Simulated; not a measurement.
Q: Species: Fr. Configuration: [Hg] 6p5.75 7s1.25 (fractional occupations, a model configuration). Calculated with a radial shooting solver on a logarithmic mesh with Libxc functionals: Dirac Kohn-Sham, PBE, spin-unpolarised, spherical densities, point nucleus; open shells fill j = l - 1/2 first. Some entries of the table are withheld. Estimate them.

| orbital | occ. | eigenvalue (hartree) | <r> (bohr) | r(max) (bohr) |
|---|---|---|---|---|
| 1s1/2 | 2 | -3719.489 | 0.01479 | 0.008939 |
| 2s1/2 | 2 | -679.7460 | 0.06144 | 0.05273 |
| 2p1/2 | 2 | -654.0833 | 0.05011 | 0.03815 |
| 2p3/2 | 4 | -547.1340 | 0.05967 | 0.04646 |
| 3s1/2 | 2 | -167.6592 | 0.1598 | 0.1485 |
| 3p1/2 | 2 | (1) | 0.1506 | 0.1380 |
| 3p3/2 | 4 | (2) | 0.1679 | 0.1546 |
| 3d3/2 | 4 | -113.0979 | 0.1453 | 0.1195 |
| 3d5/2 | 6 | -108.0434 | 0.1505 | 0.1239 |
| 4s1/2 | 2 | -40.57997 | 0.3499 | 0.3321 |
| 4p1/2 | 2 | -35.45132 | 0.3495 | 0.3287 |
| 4p3/2 | 4 | -29.31211 | 0.3849 | 0.3617 |
| 4d3/2 | 4 | -21.05602 | 0.3850 | 0.3509 |
| 4d5/2 | 6 | -19.91440 | 0.3960 | 0.3606 |
| 4f5/2 | 6 | -9.12261 | 0.3945 | 0.3122 |
| 4f7/2 | 8 | -8.84265 | 0.4002 | 0.3165 |
| 5s1/2 | 2 | (3) | 0.7505 | 0.7049 |
| 5p1/2 | 2 | -6.26853 | 0.7893 | 0.7314 |
| 5p3/2 | 4 | -4.95385 | 0.8719 | 0.8045 |
| 5d3/2 | 4 | -2.24848 | 1.016 | 0.8934 |
| 5d5/2 | 6 | -2.06607 | 1.049 | 0.9193 |
| 6s1/2 | 2 | -1.07033 | (4) | 1.581 |
| 6p1/2 | 2 | -0.60064 | 2.044 | 1.775 |
| 6p3/2 | 3.75 | -0.43047 | 2.333 | 2.000 |
| 7s1/2 | 1.25 | -0.08968 | 5.333 | 4.513 |

A: 
(1) 3p1/2 eigenvalue (hartree): -156.0532
(2) 3p3/2 eigenvalue (hartree): -131.7841
(3) 5s1/2 eigenvalue (hartree): -8.14870
(4) 6s1/2 <r> (bohr): 1.761

The calculation behind this took 0.21 s on one thread (processor not recorded).
